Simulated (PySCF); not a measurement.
C3H5FOSi, SMILES C1[Si@@H](OCC=1)F. Atoms are numbered in the order given.

```xyz
11

F      1.7523     0.0800    -1.1671
Si     0.8868     0.0026     0.2084
C     -0.3813     1.3475     0.3500
C     -1.5783     0.7401     0.2568
C     -1.5690    -0.7632     0.1163
O     -0.2344    -1.2355     0.1432
H      1.8900    -0.2120     1.2724
H     -0.2818     2.4302     0.4487
H     -2.5424     1.2624     0.2700
H     -2.0628    -1.0660    -0.8271
H     -2.1419    -1.2325     0.9382
```
Charge 0, spin multiplicity 1.

The structure is a stationary point at B3LYP-D3(BJ)/def2-SVP. The structure was generated by enumeration; whether it is a known compound was not checked. One conformer was computed; it need not be the lowest.

The numbers are results of HF/def2-TZVP (PySCF), not measurements.

Atomic charges (e):

| atom | IAO | meta-Löwdin | Löwdin |
|---|---|---|---|
| F1 | -0.59 | -0.57 | -0.07 |
| Si2 | 1.56 | 1.40 | 0.25 |
| C3 | -0.52 | -0.44 | -0.26 |
| C4 | -0.09 | -0.06 | (withheld) |
| C5 | 0.02 | 0.08 | (withheld) |
| O6 | -0.73 | -0.70 | (withheld) |
| H7 | -0.20 | -0.16 | (withheld) |
| H8 | 0.15 | 0.12 | (withheld) |
| H9 | 0.14 | 0.11 | 0.14 |
| H10 | 0.13 | 0.10 | 0.13 |
| H11 | 0.13 | 0.10 | 0.13 |

Fill in the missing entries. (The exact figures need the calculation; the answer reports its results.)


- C4, Löwdin: -0.14
- C5, Löwdin: -0.27
- O6, Löwdin: 0.03
- H7, Löwdin: -0.05
- H8, Löwdin: 0.13

Computed Mayer and Wiberg (Löwdin basis) orders of the bonds:
```
bond    Mayer  Wiberg
------  -----  ------
F1–Si2   0.95    1.59
Si2–C3   0.98    1.07
C3–C4    1.92    2.04
C4–C5    0.99    1.20
Si2–O6   1.04    1.42
C5–O6    0.94    1.45
Si2–H7   0.98    0.93
C3–H8    0.96    0.87
C4–H9    0.96    0.85
C5–H10   0.97    0.88
C5–H11   0.98    0.88
```
